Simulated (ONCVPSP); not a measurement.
**BLYP ONCV dataset for tungsten, scalar-relativistic all-electron reference.**

ONCVPSP 4.0.1 input, shortened (lines: element, Z, core and valence counts, functional; n l f; lmax; l rc ep ncon nbas qcut; lloc lpopt rc5 dvloc0; l nproj debl; icmod fcfact rcfact), BLYP, scalar-relativistic:

```
  W 74.00   10    3  -106131      upf
    1    0    2.00
    2    0    2.00
    2    1    6.00
    3    0    2.00
    3    1    6.00
    3    2   10.00
    4    0    2.00
    4    1    6.00
    4    2   10.00
    4    3   14.00
    5    0    2.00
    5    1    6.00
    5    2    3.00
    2
    0    1.80    0.00    3    6    6.60
    1    1.70    0.00    3    6    9.70
    2    2.20    0.00    4    9    8.40
    4    5    1.15    0.00
    0    2    0.60
    1    3    0.90
    2    2    0.70
    0    0.00    0.00
```

In the s channel the program set the typed energies aside and used -3.964, 0.050 Ha. In the p channel the program set the typed energies aside and used -2.634, 0.250, 1.150 Ha. In the d channel the program set the typed energies aside and used -1.142, 0.250 Ha.

All-electron outer shells of the reference configuration (BLYP, scalar-relativistic, ld1.x):

```
shell  level (eV)  outermost node (bohr)  outermost maximum (bohr)
   5p      -71.69                   0.57                      1.09
   4f      -62.10                      –                      0.43
   5d      -31.07                   0.63                      1.43
```

(1) Estimate the cutoffs (Ha) at which the residual kinetic energy of the hardest occupied pseudo-wave falls to 1 and 0.1 mHa per electron.

(2) Does the potential have ghost states?

(3) Which valence shell sets the plane-wave cutoff?

Results:

(1) 26 Ha and 31 Ha.

(2) No bound ghost flagged; GHOST(+) flagged for s at 66.0 eV.

(3) 5p: 26 Ha for 1 mHa per electron, against 16 Ha for 5d.

Its largest configuration-test error is +46 meV (5s2 5p6 5d4 6s2). 1 of 4 tests not solved or not reliable.

Time and hardware: the ONCVPSP run behind this needed 6.2 s of wall time on one thread (processor not recorded).
